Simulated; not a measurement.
An input meant for (HBe-mu-F)2 (Be₂H₂F₂) (charge 0, singlet).

```yaml
crystal:
  periodic: [false, false, false]
  atoms:
    - {symbol: Be, position_ang: [0.787996, 0.279269, -0.729261]}
    - {symbol: H, position_ang: [1.738317, 0.616762, -1.609367]}
    - {symbol: F, position_ang: [-0.497051, -0.636571, -0.780843]}
    - {symbol: Be, position_ang: [-0.787691, -0.279696, 0.729434]}
    - {symbol: H, position_ang: [-1.738449, -0.616617, 1.609289]}
    - {symbol: F, position_ang: [0.496868, 0.636854, 0.780758]}
basis:
  gaussian: {orbitals: cc-pVDZ}
magnetization: {spin_polarized: true, initial_magnetization: 1}
hamiltonian: {xc: {name: CAM-B3LYP}, dispersion: d3bj}
accuracy: high
scf: {lower_state_search: full}
output: {forces: true}
```

```sh
$ dft run in.yaml --threads 4 --pin off --events-out ev --progress --plain --max-ram 3916MiB
```

Problem. Predict how the program answers.

Solution. The input was rejected before any iteration. The number of unpaired electrons doesn't fit the electron count.
```
Error: a molecule whose nuclei and cores have a total charge of 28 cannot have a net charge of 0 together with 1 unpaired electrons
```

Timing: the run behind this (6 atoms in its input) lasted 0.05 s of wall time on 4 threads of Arm Neoverse V2. The host was shared, so the time is rough. The program was a development build.
